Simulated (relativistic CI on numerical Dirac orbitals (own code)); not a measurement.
# Calculated levels, Fl97+

Method of calculation: Dirac-Coulomb-Breit CI, KLI orbitals optimised for each configuration, a model potential for QED, unscaled Slater integrals (own radial code, finite nucleus).

CI space (outside the closed core [Ne]): 3s2 3p5, 3s2 3p4 3d, 3s 3p6, 3s 3p5 3d, 3s 3p4 3d2, 3p6 3d, 3s2 3p4 4s, 3s2 3p3 3d 4p, 3s2 3p4 4p, 3s 3p4 3d 4s, 3s2 3p4 4d, 3p6 4s, 3s2 3p4 4f, 3s2 3p3 3d 4s, 3s2 3p2 3d2 4s, 3s 3p3 3d2 4s, 3s2 3p2 3d 4s2, 3s2 3p2 3d 4s 4p, 3s2 3p2 3d 4s 4d. Double excitations out of closed p, d and f shells are left out; levels of such configurations are missing from the list, as are those of other unlisted configurations, and high levels can miss mixing partners.

The lowest level is 3s2 3p5 2P°_3/2, with 100 % of that term; Hund's rules for 3s2 3p5 give 2P° with J = 3/2, in agreement.

```csv
No.,Configuration,Term,J,E (10³ cm⁻¹),%,Landé g
1,3s2 3p5,2P°,3/2,0.0,100,1.298
2,3p4(1D) 3d,2D,3/2,3326.6,34,1.154
3,3p4(3P) 3d,4D,5/2,3421.8,30,1.113
4,3p4(3P) 3d,2F,7/2,3426.8,38,1.071
5,3p4(3P) 3d,4P,1/2,3437.2,54,1.797
6,3p4(1S) 3d,2D,3/2,3746.4,66,0.799
7,3p4(1D) 3d,2F,7/2,7985.1,50,1.222
8,3p4(3P) 3d,4F,9/2,8001.5,67,1.226
9,3p4(3P) 3d,2P,1/2,8158.0,65,1.034
10,3p4(1S) 3d,2D,5/2,8433.3,56,1.183
11,3p4(3P) 3d,2P,3/2,8537.0,46,1.185
12,3p4(3P) 3d,2D,5/2,8597.8,66,1.186
13,3s2 3p5,2P°,1/2,26364.8,100,0.610
14,3s 3p6,2S,1/2,29302.8,58,1.520
15,3p4(3P) 3d,4D,1/2,29545.4,65,0.546
16,3p4(3P) 3d,4F,3/2,29647.7,38,0.859
17,3p4(1D) 3d,2G,7/2,29716.8,60,0.971
18,3p4(3P) 3d,4F,5/2,29723.8,50,0.948
19,3p4(3P) 3d,2D,5/2,30234.8,40,1.092
20,3p4(1D) 3d,2D,3/2,30299.4,35,1.171
21,3p4(1D) 3d,2P,1/2,30492.4,32,1.697
22,3s 3p5 3d,4P°,1/2,32695.8,86,2.268
23,3s 3p5 3d,4P°,3/2,32851.2,44,1.338
24,3s 3p5 3d,2F°,7/2,32921.9,50,1.166
25,3s 3p5 3d,4D°,5/2,32922.6,39,1.173
26,3s 3p5 3d,2P°,1/2,33394.3,70,0.451
27,3s 3p5 3d,2F°,5/2,33398.2,63,0.949
28,3s 3p5 3d,2D°,3/2,33461.5,58,0.877
29,3p4(3P) 3d,4D,7/2,34234.6,48,1.281
30,3p4(3P) 3d,2P,3/2,34367.2,50,1.285
```

Energies count from the lowest computed level; ° marks odd parity. Percentages are summed over parent terms; the parents shown are those of the largest component, closed shells are left out there.

The mean weight of the leading LS term, summed over parents, in these 30 levels is 55 %, and that of the leading jj configuration (from the same eigenvectors) 97 %, so jj coupling describes them better and the LS labels are nominal.

At this charge energies of transitions that change n are usually good to better than 1 %, and those within a shell (Δn = 0) to a few per cent.

LS names give the leading component of a level, which can be under half, so a name can repeat, a term be missing and a line seem to break the LS rules.

The calculation behind this took 2.3 s on one thread of Arm Neoverse N1. The host was shared with other jobs, which can slow a run.
